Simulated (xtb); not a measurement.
xtb input (GFN2-xTB):

```bash
xtb mol.xyz --gfn 2 --sp --chrg -1 --uhf 0
```
mol.xyz:
```
6

O     -1.26086241    -0.78307349    -0.05683635
B     -0.17650904    -0.10962302    -0.00795656
O     -0.11286221     1.35319323     0.00031994
O      1.16142137    -0.70197318     0.04694635
H      0.74460991     1.66252637     0.30457658
H      1.83636129    -0.05958372    -0.18823320
```

End of the output:

```
         :::::::::::::::::::::::::::::::::::::::::::::::::::::
         ::                     SUMMARY                     ::
         :::::::::::::::::::::::::::::::::::::::::::::::::::::
         :: total energy             -14.750825713763 Eh    ::
         :: gradient norm              0.031821225974 Eh/a0 ::
         :: HOMO-LUMO gap              7.480615174971 eV    ::
         ::.................................................::
         :: SCC energy               -14.821473383471 Eh    ::
         :: -> isotropic ES            0.299878135368 Eh    ::
         :: -> anisotropic ES         -0.003413913197 Eh    ::
         :: -> anisotropic XC         -0.003320012266 Eh    ::
         :: -> dispersion             -0.002232271553 Eh    ::
         :: repulsion energy           0.070647669708 Eh    ::
         :: add. restraining           0.000000000000 Eh    ::
         :: total charge              -1.000000000000 e     ::
         :::::::::::::::::::::::::::::::::::::::::::::::::::::

           -------------------------------------------------
          |                Property Printout                |
           -------------------------------------------------

    * Orbital Energies and Occupations

         #    Occupation            Energy/Eh            Energy/eV
      -------------------------------------------------------------
         1        2.0000           -0.4635745             -12.6145
         2        2.0000           -0.4585094             -12.4767
         3        2.0000           -0.3817676             -10.3884
         4        2.0000           -0.3410927              -9.2816
         5        2.0000           -0.3372030              -9.1758
         6        2.0000           -0.2980417              -8.1101
         7        2.0000           -0.2599593              -7.0739
         8        2.0000           -0.2269765              -6.1763
         9        2.0000           -0.2262356              -6.1562
        10        2.0000           -0.1922837              -5.2323
        11        2.0000           -0.1570544              -4.2737
        12        2.0000           -0.1329359              -3.6174 (HOMO)
        13                          0.1419717               3.8632 (LUMO)
Note: The following floating-point exceptions are signalling: IEEE_DENORMAL
normal termination of xtb
        14                          0.2732347               7.4351
        15                          0.3577070               9.7337
        16                          0.4444959              12.0953
        17                          0.6081582              16.5488
        18                          0.8978347              24.4313
      -------------------------------------------------------------
                  HL-Gap            0.2749075 Eh            7.4806 eV
             Fermi-level            0.0045179 Eh            0.1229 eV

     #   Z          covCN         q      C6AA      α(0)
     1   8 O        0.789    -0.728    29.524     7.283
     2   5 B        2.349     0.536    20.067     8.542
     3   8 O        1.585    -0.624    25.775     6.851
     4   8 O        1.585    -0.624    25.775     6.851
     5   1 H        0.805     0.220     1.023     1.588
     6   1 H        0.805     0.220     1.023     1.588

 Mol. C6AA /au·bohr⁶  :        480.263599
 Mol. C8AA /au·bohr⁸  :      10893.031528
 Mol. α(0) /au        :         32.704169

Wiberg/Mayer (AO) data.
largest (>0.10) Wiberg bond orders for each atom

 ---------------------------------------------------------------------------
     #   Z sym  total        # sym  WBO       # sym  WBO       # sym  WBO
 ---------------------------------------------------------------------------
     1   8 O    1.807 --     2 B    1.656
     2   5 B    3.353 --     1 O    1.656     3 O    0.844     4 O    0.844
     3   8 O    1.877 --     5 H    0.932     2 B    0.844
     4   8 O    1.877 --     6 H    0.932     2 B    0.844
     5   1 H    0.952 --     3 O    0.932
     6   1 H    0.952 --     4 O    0.932
 ---------------------------------------------------------------------------

Topologies differ in total number of bonds
Writing topology from bond orders to xtbtopo.mol

molecular dipole:
                 x           y           z       tot (Debye)
 q only:        1.390       0.863       0.063
   full:        2.005       1.245       0.090       6.004
molecular quadrupole (traceless):
                xx          xy          yy          xz          yz          zz
 q only:       -1.782       0.767      -2.607      -0.597       0.546       4.388
  q+dip:       -1.864       1.372      -3.315      -0.780       0.804       5.179
   full:       -1.882       1.516      -3.473      -0.768       0.778       5.355

           -------------------------------------------------
          | TOTAL ENERGY              -14.750825713763 Eh   |
          | GRADIENT NORM               0.031821225974 Eh/α |
          | HOMO-LUMO GAP               7.480615174971 eV   |
           -------------------------------------------------

------------------------------------------------------------------------
------------------------------------------------------------------------
 total:
 SCF:
```

It need not be the lowest isomer of its formula. Whether it binds its extra electron was not tested at this geometry.
